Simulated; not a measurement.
Isolated molecules relaxed with PBE0-D4/def2-TZVP; ΔE leaves out vibrations. CBS: MP2 limit from def2 TZ/QZ plus the TZ coupled-cluster correction, frozen cores. This one scheme is used for every species. DFT in def2-TZVPP. HSE06 is defined as in plane-wave codes. For Br outer-core shells are correlated without core-valence functions, which leaves a few kJ/mol of doubt a bond. Scalar relativity is left out up to krypton. Each species was taken in one conformer, which may not be the lowest.

Consider the ligand exchange at the Al–C bond: `C[CH2][Al]([F])[Br]` + NH₃ → `[NH2][Al]([F])[Br]` + `CC`.

Q: Is it downhill or uphill in electronic energy at CCSD(T)/CBS, and by how much? (Best estimate.)

A: Computed: Downhill: ΔE = -97.3 kJ/mol.

Q: What do these levels give: revPBE-D4, BLYP-D4, r2SCAN0-D4, HSE06-D4, HF/def2-SVP, SCS-MP2/def2-QZVPP? (Best estimate.)

A: The calculation gave: revPBE-D4 -89.1, BLYP-D4 -95.6, r2SCAN0-D4 -100.1, HSE06-D4 -92.1, HF/def2-SVP -113.4, SCS-MP2/def2-QZVPP -102.5 kJ/mol.

Largest T1 diagnostic among the species: 0.009.

The D4 term adds +3.7 kJ/mol with B3LYP and +2.4 kJ/mol with PBE0; it sums over pairs of atoms, weighted by their polarisabilities, and B3LYP, whose exchange is more repulsive, gets the larger term. Leaving LDA and LC-ωPBE aside and taking each functional with its dispersion term where it has one, the values, not all of them listed here, spread over 15.6 kJ/mol, from BHLYP-D4 to PBE-D4.

B3LYP here is the variant with VWN-RPA as its local correlation; programs differ in this.

Wall times of runs on species here (4 to 10 atoms): BLYP-D4/def2-TZVPP single point (4 runs), 0.46 to 2.4 s each on 2 to 4 threads; LC-wPBE/def2-TZVPP single point (2 runs), 0.75 to 2.9 s each on 2 to 4 threads; PBE0-D4/def2-TZVP relaxation (4 runs), 2.4 to 40 s each on 2 to 4 threads; CCSD(T)/def2-QZVPP single point (2 runs), 10 s to 4.8 min each on 2 threads. They ran on AMD EPYC 7R13 or Arm Neoverse V2 (where recorded). Some hosts were shared, and the program was a development build.
